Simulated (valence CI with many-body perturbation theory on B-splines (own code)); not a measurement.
**Sensitivity of CI+MBPT for Cn CVI**

Calculated by relativistic CI+MBPT: five valence electrons over a frozen Dirac-Fock core [He], radial functions for each j: 6 s, 6 p, 5 d, 3 f, 1 g, with the one-electron correlation potential Σ1, the two-electron term Σ2, the three-electron term Σ3, Breit, model QED; selected CI, second order for the rest, scaled by the run's own slope (own B-spline code, finite nucleus).

No measured spectrum was set against this ion. As an estimate, large intervals hold to a few tenths of a per cent, small ones and those within an open d or f shell to about a per cent. Among the levels kept, up to 2400 cm⁻¹ of a level comes from second order outside the variational space, and about a tenth of that is noise between levels of different J, which matters for small intervals. The start configuration was taken from a lighter ion of the sequence.

The reference run has the lowest level (2s^2 2p1/2^2 2p3/2) J=3/2 and an ionisation energy of 40608.5 eV. Its largest variational space holds 10000 state functions.

Levels are named by their leading jj configuration (3d3/2^4 stands for four electrons in 3d with j = 3/2), which in mixed levels can hold well under half, so a name can repeat and another be missing. Letters in brackets count levels of one name in rising energy.

Changed runs:
A. three-electron term on → off
B. shift of the energy in Σ1 (hartree) 0 → -100.833
C. size limit of the variational space 10000 → 1500
D. Davidson tolerance 2e-05 → 0.03 (bad on purpose)

Excitation energies of the reference run in Ry, and shifts in cm⁻¹:

| Level | Reference | A | B | C | D |
| --- | --- | --- | --- | --- | --- |
| (2s^2 2p1/2 2p3/2^2) J=3/2 | 818.2 | +3263 | -77 | -78 | 0 |
| (2s^2 2p1/2 2p3/2^2) J=5/2 | 819.1 | +3616 | -77 | -10 | 0 |
| (2s^2 2p1/2 2p3/2^2) J=1/2 | 827.5 | +3890 | -77 | -17 | 0 |
| (2s 2p1/2^2 2p3/2^2) J=5/2 | 863.6 | +4771 | -25 | -62 | 0 |
| (2s 2p1/2^2 2p3/2^2) J=1/2 | 878.5 | +5796 | -25 | -80 | 0 |
| (2s 2p1/2^2 2p3/2^2) J=3/2 | 878.8 | +6790 | -25 | -184 | 0 |
| (2s^2 2p1/2^2 3s) J=1/2 | 1396.4 | +2763 | -12 | +8.4 | 0 |
| (2s^2 2p1/2^2 3p1/2) J=1/2 | 1410.3 | +2763 | -1.4 | +21 | 0 |
| (2s^2 2p3/2^3) J=3/2 | 1651.5 | +6080 | -154 | +17 | 0 |
| (2s^2 2p1/2^2 3p3/2) J=3/2 | 1652.3 | +2764 | -19 | -47 | 0 |
| (2s^2 2p1/2^2 3d3/2) J=3/2 | 1662.9 | +2664 | -22 | -45 | 0 |
| (2s 2p1/2 2p3/2^3) J=3/2 [a] | 1688.3 | +6456 | -102 | -16 | 0 |
| Ionisation energy (eV) | 40608.5 | +0.34 | -0.0031 | +0.013 | 0 |

No effect on these energies: D.

Run times: 5 timed runs behind this needed 6.1 to 15 s of wall time each (median 14 s), on one thread of Arm Neoverse N1. The hosts were shared, so the times are rough.
